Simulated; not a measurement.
Ac, 89 electrons, occupied as [Rn] 6d1 7s2. Method: scalar-relativistic Kohn-Sham, r2SCAN, spin-polarised, spherical densities, finite nucleus; open shells are filled with parallel spins first (spin-orbit coupling, left out, can overturn this in heavy ions); meta-GGA in the generalised Kohn-Sham scheme; Fermi nuclear charge, rms radius 5.6697 fm; computed with a radial shooting solver on a logarithmic mesh with Libxc functionals.

Unscreened Slater integrals over Kohn-Sham orbitals (hartree). They are taken over the spin-up orbitals.

integral      value
F0(6d,6d)   0.25934
F2(6d,6d)   0.13181
F4(6d,6d)  0.085815
F0(6d,7s)   0.22717
G2(6d,7s)  0.091878
F0(6d,6p)   0.31687
F2(6d,6p)   0.13663
G1(6d,6p)   0.13928
G3(6d,6p)  0.086570
F0(6d,6s)   0.32825
G2(6d,6s)  0.064334
F0(7s,7s)   0.20906
F0(7s,6p)   0.25703
G1(7s,6p)  0.024521
F0(7s,6s)   0.26283
G0(7s,6s)  0.010560
F0(6p,6p)   0.45336
F2(6p,6p)   0.24713
F0(6p,6s)   0.49535
G1(6p,6s)   0.31038
F0(6s,6s)   0.55730

Derived for the open shells (J is the average intra-shell exchange parameter used in DFT+U). 6d: Racah B = F2/49 - 5 F4/441 = 0.001717 hartree, C = 35 F4/441 = 0.006811 hartree, C/B = 3.97, F4/F2 = 0.651, J = (F2 + F4)/14 = 0.01554 hartree.

Cost: the run behind this needed 0.39 s of wall time on one thread (processor not recorded).
